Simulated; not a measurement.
Isolated molecules relaxed with PBE0-D4/def2-TZVP; ΔE leaves out vibrations. CCSD(T)/CBS adds triple-zeta CCSD(T) − MP2 to the extrapolated MP2 energy (def2 sets, frozen cores). DFT in def2-TZVPP. B3LYP here is the variant with VWN-RPA as its local correlation; programs differ in this. For Ge outer-core shells are correlated without core-valence functions, which leaves a few kJ/mol of doubt a bond. Scalar relativity is left out up to krypton. One conformer a species, not always the lowest.

Consider the ligand exchange at a B–S bond: `FBSCF` + `[NH2][GeH2][OH]` → `[NH2][GeH2][O]BF` + `FCS`.

`FBSCF`:

Cartesian coordinates in Å:
```
F 0.876 1.560 -0.585
B 1.354 0.335 -0.734
S 0.486 -1.096 -0.095
C -1.001 -0.351 0.613
F -2.000 -0.252 -0.317
H 2.395 0.168 -1.293
H -1.337 -1.008 1.418
H -0.773 0.644 0.993
```

`[NH2][GeH2][OH]`:

```xyz
8

N     0.707   -0.997    0.680
Ge    0.066    0.406   -0.282
O    -1.524    0.759    0.435
H     0.328   -1.908    0.471
H     1.711   -1.049    0.766
H    -0.181    0.130   -1.785
H     1.043    1.576   -0.071
H    -2.150    1.084   -0.215
```

`[NH2][GeH2][O]BF`:

Cartesian coordinates in Å:
```
N -0.118 0.020 -1.994
Ge 0.870 -0.058 -0.475
O 0.004 0.692 0.923
B -0.668 0.052 1.883
F -1.284 0.768 2.820
H -0.943 -0.561 -2.019
H -0.342 0.945 -2.331
H 1.120 -1.527 -0.122
H 2.114 0.813 -0.639
H -0.755 -1.145 1.954
```

`FCS`:

Z-matrix (Å, degrees):
```
C
S 1 1.789
F 1 1.375 2 113.1
H 1 1.090 2 110.8 3 121.5
H 1 1.092 2 106.3 3 -118.9
H 2 1.342 1 96.6 3 -76.4
```

```tsv
level	ΔE (kJ/mol)	difference from CCSD(T)/CBS
B97M-V	-86.3	0.9
PBE0-D4	-83.0	4.2
r2SCANh-D4	-85.6	1.6
CAM-B3LYP-D4	-96.4	-9.2
ωB97M-V	-91.0	-3.8
r2SCAN	-84.3	2.9
B3LYP	-92.3	-5.1
LC-ωPBE	-89.5	-2.3
CCSD/def2-TZVPP	-94.3	-7.1
HF/CBS(def2)	-105.9	-18.7
CCSD(T)/CBS	-87.2	0
```

Largest T1 diagnostic among the species: 0.013.

From BLYP to BHLYP (50 % exact exchange), in def2-TZVPP and without D4, ΔE moves by −8.2 kJ/mol. In def2-TZVPP, CCSD(T) changes the Hartree–Fock value by +13.7 kJ/mol (the triples alone add +2.8 kJ/mol) and MP2 changes it by +15.9 kJ/mol.

CCSD(T)/CBS has its own doubt, a few kJ/mol and more with outer-core shells, so smaller differences from it don't rank the levels.

Wall times of runs on species here (6 to 10 atoms): LC-wPBE/def2-TZVPP single point (4 runs), 1.4 to 4.2 s each; CAM-B3LYP-D4/def2-TZVPP single point (4 runs), 1.5 to 5.5 s each; r2SCANh-D4/def2-TZVPP single point (4 runs), 2.6 to 7.5 s each; B97M-V/def2-TZVPP single point (4 runs), 4.9 to 13 s each; PBE0-D4/def2-TZVP relaxation (4 runs), 13 to 39 s each; PBE0-D4/def2-TZVP vibrational analysis (4 runs), 38 s to 2.3 min each. They ran on 2 to 4 threads of Arm Neoverse V1 or Arm Neoverse V2 (where recorded). Some hosts were shared with other jobs. The program was a development build.
